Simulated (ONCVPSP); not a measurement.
# u(r) = r·R(r): atom against pseudo-atom (Fr (Z = 87))

Columns: radius, all-electron u(r) and pseudo u(r) of the 6p shell (level -12.24 eV) of francium in the configuration [Xe] 4f14 5d10 6s2 6p6 7s1; PBEsol, scalar-relativistic, ONCV scheme, ONCVPSP 4.0.1.

```json
{"r (bohr)": "0.150", "all-electron": "-0.1218", "pseudo": "0.0106"}
{"r (bohr)": "0.300", "all-electron": "0.2527", "pseudo": "0.0417"}
{"r (bohr)": "0.450", "all-electron": "-0.0611", "pseudo": "0.0916"}
{"r (bohr)": "0.600", "all-electron": "-0.3530", "pseudo": "0.1574"}
{"r (bohr)": "0.750", "all-electron": "-0.3611", "pseudo": "0.2355"}
{"r (bohr)": "0.900", "all-electron": "-0.1777", "pseudo": "0.3212"}
{"r (bohr)": "1.050", "all-electron": "0.0712", "pseudo": "0.4098"}
{"r (bohr)": "1.200", "all-electron": "0.3076", "pseudo": "0.4957"}
{"r (bohr)": "1.350", "all-electron": "0.4976", "pseudo": "0.5738"}
{"r (bohr)": "1.500", "all-electron": "0.6333", "pseudo": "0.6397"}
{"r (bohr)": "1.650", "all-electron": "0.7186", "pseudo": "0.6898"}
{"r (bohr)": "1.800", "all-electron": "0.7621", "pseudo": "0.7223"}
{"r (bohr)": "1.950", "all-electron": "0.7732", "pseudo": "0.7366"}
{"r (bohr)": "2.100", "all-electron": "0.7604", "pseudo": "0.7334"}
{"r (bohr)": "2.250", "all-electron": "0.7311", "pseudo": "0.7145"}
{"r (bohr)": "2.400", "all-electron": "0.6908", "pseudo": "0.6827"}
{"r (bohr)": "2.550", "all-electron": "0.6441", "pseudo": "0.6411"}
{"r (bohr)": "2.700", "all-electron": "0.5942", "pseudo": "0.5935"}
{"r (bohr)": "2.850", "all-electron": "0.5435", "pseudo": "0.5434"}
{"r (bohr)": "3.000", "all-electron": "0.4937", "pseudo": "0.4937"}
{"r (bohr)": "3.150", "all-electron": "0.4458", "pseudo": "0.4458"}
{"r (bohr)": "3.300", "all-electron": "0.4008", "pseudo": "0.4008"}
{"r (bohr)": "3.450", "all-electron": "0.3589", "pseudo": "0.3589"}
{"r (bohr)": "3.600", "all-electron": "0.3203", "pseudo": "0.3203"}
{"r (bohr)": "3.750", "all-electron": "0.2851", "pseudo": "0.2851"}
{"r (bohr)": "3.900", "all-electron": "0.2532", "pseudo": "0.2532"}
```

Task: How many radial nodes do the two functions have?

Result: The all-electron 6p function has n − l − 1 = 4 (the table is too coarse to show those close to the nucleus); the pseudo-wave has 0, since the states of the same l below it are removed with the core.

Task: At about which radius was the pseudo-wave matched?

Result: 3.00 bohr, where the columns begin to agree (steps of 0.15 bohr).

Task: Where does each function peak?

Result: Outermost all-electron maximum near 1.95 bohr, pseudo maximum near 1.95 bohr (to the table’s step).

Task: Is the pseudo-wave norm-conserving?

Result: Yes: the ONCV scheme keeps the norm inside the radius equal to the all-electron one, which fixes the energy derivative of the logarithmic derivative at the level.

The ONCVPSP run behind this took 6.4 s of wall time on one thread (processor not recorded).
